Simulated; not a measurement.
Isolated molecules relaxed with PBE0-D4/def2-TZVP; ΔE leaves out vibrations. CCSD(T)/CBS adds triple-zeta CCSD(T) − MP2 to the extrapolated MP2 energy (def2 sets, frozen cores). This one scheme is used for every species. Functionals use def2-TZVPP. B3LYP here is the variant with VWN-RPA as its local correlation; programs differ in this. Each species was taken in one conformer, which may not be the lowest.

Reaction (formal exchange of groups at a C–C bond): `CC(=N)S` + `CO[Si](O)(O)O` → `CCO[Si](O)(O)O` + `N=CS`

```
   level  ΔE (kJ/mol)
B3LYP-D4          0.7
 ωB97X-V         -0.2
     PBE          2.9
  r2SCAN          4.1
```

(1) What does CCSD(T)/CBS give? (Best estimate.)

Largest T1 diagnostic among the species: 0.014.

## Answers

(1) Computed: +2.3 kJ/mol. The listed levels differ from it by -1.6, -2.5, 0.6, 1.8 kJ/mol.

CCSD(T)/CBS has its own doubt, a few kJ/mol and more with outer-core shells, so smaller differences from it don't rank the levels.

Wall-clock times of runs on species here: PBE0-D4/def2-TZVP vibrational analysis (2 runs), 47 s to 3.2 min each. They ran on 2 to 4 threads of AMD EPYC 9R45 or Arm Neoverse V2. Shared hosts; development build.
